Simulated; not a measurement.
The numbers below are computed, except where a source is named.
Ag V, configuration [Kr] 4d7. Level of theory: Dirac Kohn-Sham, PBEsol, spin-unpolarised, spherical densities, point nucleus; open shells are shared between the two j in proportion to 2j + 1 (a radial shooting solver on a logarithmic mesh with Libxc functionals).

Unscreened Slater integrals over Kohn-Sham orbitals (cm^-1). Large and small components are both included.

| integral | value |
|---|---|
| F0(4d5/2,4d5/2) | 164750 |
| F2(4d5/2,4d5/2) | 83434 |
| F4(4d5/2,4d5/2) | 55068 |
| F0(4d5/2,4d3/2) | 165530 |
| F2(4d5/2,4d3/2) | 83805 |
| G2(4d5/2,4d3/2) | 83757 |
| G4(4d5/2,4d3/2) | 55285 |
| F0(4d5/2,4p3/2) | 179910 |
| F2(4d5/2,4p3/2) | 90563 |
| G1(4d5/2,4p3/2) | 114700 |
| G3(4d5/2,4p3/2) | 70613 |
| F0(4d5/2,4p1/2) | 181910 |
| G3(4d5/2,4p1/2) | 70167 |
| F0(4d3/2,4d3/2) | 166320 |
| F2(4d3/2,4d3/2) | 84196 |
| F0(4d3/2,4p3/2) | 180940 |
| F2(4d3/2,4p3/2) | 91286 |
| G1(4d3/2,4p3/2) | 115800 |
| G3(4d3/2,4p3/2) | 71317 |
| F0(4d3/2,4p1/2) | 182980 |
| G1(4d3/2,4p1/2) | 115460 |
| F0(4p3/2,4p3/2) | 200220 |
| F2(4p3/2,4p3/2) | 105220 |
| F0(4p3/2,4p1/2) | 203060 |
| G2(4p3/2,4p1/2) | 106380 |
| F0(4p1/2,4p1/2) | 206060 |

Cost: the run behind this took 0.11 s on one thread (processor not recorded).
